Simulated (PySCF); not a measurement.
**29Si chemical shifts**

PySCF 2.14.0 with density-fitted response routines calculation with shieldings: GIAO PBE0/pcSseg-1 and structure optimised with GFN2-xTB; no solvent, no relativistic terms, a single conformation, one averaged value for each set of equivalent atoms.

Shieldings were converted by a linear fit to measured shifts: 29Si (scatter 8.9 ppm rms, 25.8 ppm with the 6 outliers that the fit left out vs TMS, solution or neat liquid). A few per cent of atoms miss by over 2 rms, more outside the fitted compound classes.

Question: Give the 29Si shifts of `O=C(CC[SiH3])[SiH2]CCl`, `[SiH3]c1nnn2ccccc12`, `C[SiH](C)/C=C\C(=O)N[SiH3]`, `C=C[Si@H](NC)C(=C)O[SiH3]`, `CCNC(=O)[Si@H]1CC[SiH2]1`, `CC(C)[Si@H](C#N)C[SiH2]O`.

Answer: 
```tsv
compound	environment	δ (ppm)
[O:1]=[C:2]([CH2:3][CH2:4][SiH3:5])[SiH2:6][CH2:7][Cl:8]	Si6: silicon bonded to 2 C, 2 H	-54.4
[O:1]=[C:2]([CH2:3][CH2:4][SiH3:5])[SiH2:6][CH2:7][Cl:8]	Si5: silicon bonded to C, 3 H	-68.4
[SiH3]c1nnn2ccccc12	silicon bonded to C, 3 H	-81.4
[CH3:1][SiH:2]([CH3:3])/[CH:4]=[CH:5]\[C:6](=[O:7])[NH:8][SiH3:9]	Si2: silicon bonded to 3 C, H	-39.8
[CH3:1][SiH:2]([CH3:3])/[CH:4]=[CH:5]\[C:6](=[O:7])[NH:8][SiH3:9]	Si9: silicon bonded to N, 3 H	-66.6
[CH2:1]=[CH:2][Si@H:3]([NH:4][CH3:5])[C:6](=[CH2:7])[O:8][SiH3:9]	Si3: silicon bonded to 2 C, N, H	-32.8
[CH2:1]=[CH:2][Si@H:3]([NH:4][CH3:5])[C:6](=[CH2:7])[O:8][SiH3:9]	Si9: silicon bonded to O, 3 H	-45.0
[CH3:1][CH2:2][NH:3][C:4](=[O:5])[Si@H:6]1[CH2:7][CH2:8][SiH2:9]1	Si6: silicon bonded to 2 C, Si, H, in a 4-membered ring	-32.6
[CH3:1][CH2:2][NH:3][C:4](=[O:5])[Si@H:6]1[CH2:7][CH2:8][SiH2:9]1	Si9: silicon bonded to C, Si, 2 H, in a 4-membered ring	-49.0
[CH3:1][CH:2]([CH3:3])[Si@H:4]([C:5]#[N:6])[CH2:7][SiH2:8][OH:9]	Si8: silicon bonded to C, O, 2 H	-28.0
[CH3:1][CH:2]([CH3:3])[Si@H:4]([C:5]#[N:6])[CH2:7][SiH2:8][OH:9]	Si4: silicon bonded to 3 C, H	-38.4
```

Cost: 6 timed runs behind this (PBE0/pcSseg-1 NMR shielding; inputs of 17 to 22 atoms) needed 48 s to 1.8 min of wall time each (median 90 s), on one thread of Arm Neoverse N1 or Arm Neoverse V1 (where recorded). Some hosts were shared with other jobs, which can slow a run.
